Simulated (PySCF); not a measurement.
## ZnSiH4S

ZnSiH4S is a small molecule, neutral, singlet. The structure, one conformer, was relaxed in the gas phase by PBE0-D3(BJ)/def2-SVP. No frequency run checks that it is a minimum.

SMILES: [SiH3][Zn][SH]

Coordinates in Å:
```
S1      2.910   -0.741   -0.980
Zn2     0.843   -0.267   -0.413
Si3    -1.388    0.241    0.185
H4      3.384   -0.335    0.220
H5     -2.358   -0.386   -0.769
H6     -1.642    1.717    0.178
H7     -1.719   -0.264    1.556
```

Shieldings: GIAO PBE0/pcSseg-2. Shifts are against computed references at the same level: H TMS (σ 31.24 ppm), Si TMS (σ 341.3 ppm). Core levels by delta-SCF with SCAN, pcX-2 on the ionised atom and pcseg-1 elsewhere, spin-free X2C (2p3/2 is the spin-free 2p value less a third of a first-order spin-orbit splitting); from the vacuum level, for chosen atoms.

**Question.** Give the shieldings and core levels atom by atom.

**Answer.** 
```tsv
atoms	bonded to	σ (ppm)	δ (ppm)	core level (eV)
S1	1 Zn + 1 H	705.5	-	2p3/2 168.61
Zn2	1 S + 1 Si	1565.4	-	-
Si3	1 Zn + 3 H	477.0	-135.7	2p3/2 106.48
H4	1 S	31.22	0.03	-
H5 H6 H7	1 Si	28.03	3.22	-
```

Values are those of this one static structure, with the three H of a rotating XH3 group averaged; atoms that internal rotation interchanges would show their mean in an NMR spectrum.

**Question.** By CAM-B3LYP/def2-SVPD (TDDFT singlets, Tamm-Dancoff triplets, ionisation by delta-SCF), where does absorption start, and what does vertical ionisation take?

**Answer.** The first singlet with intensity lies at 5.40 eV (f 0.020); what lies below it is dark. The lowest singlet lies at 5.08 eV (f 0.000), the strongest of the first 6 at 5.70 eV (f 0.038), the lowest triplet at 4.76 eV; vertical ionisation takes 9.52 eV.

The 3 runs behind this took 65 s in all, one thread each of Arm Neoverse V2 on a shared host, launched as `OMP_NUM_THREADS=1 python cluster_run.py task.json out`.
